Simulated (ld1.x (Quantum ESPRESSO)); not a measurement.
## Pseudopotential generation for astatine: TM semilocal, PBE, scalar-relativistic.

```
Element                 : astatine
Generator               : ld1.x (Quantum ESPRESSO) 7.5
Type                    : norm-conserving Troullier–Martins (semilocal form)
Functional              : PBE
Relativity              : scalar-relativistic
Frozen core             : [Xe] 4f14
Valence charge          : 17
Reference configuration : 5d10 6s2 6p5
Partial waves           : 6p (bound): rc 2.00 bohr; 5d (bound): rc 1.50 bohr; 5f channel at 0.4 Ry: rc 1.55 bohr; 6s (bound): rc 1.80 bohr
Local potential         : the s channel
Core correction         : Bessel-smoothed model core inside 1.45 bohr
```

- Cutoffs needed: 70 Ry and 110 Ry (the cutoffs (Ry, on a coarse ladder) from which the occupation-weighted sum of valence levels, in a spherical-Bessel basis at the reference potential, stays within 10 and 1 mRy of its value at 400 Ry)
- Ghost test: no extra level below or beside the all-electron valence levels (p, d, f, s tested); the semilocal form is local in each channel, so this says nothing of the separable form that plane-wave codes build from it (spherical-Bessel basis up to 400 Ry, 20 bohr box)
- Largest excitation error: -216 meV (all-electron minus pseudo) for 5d9 6s2 6p6, out of 7 test configurations

Time and hardware: the run behind this took 1.8 s on one thread (processor not recorded).
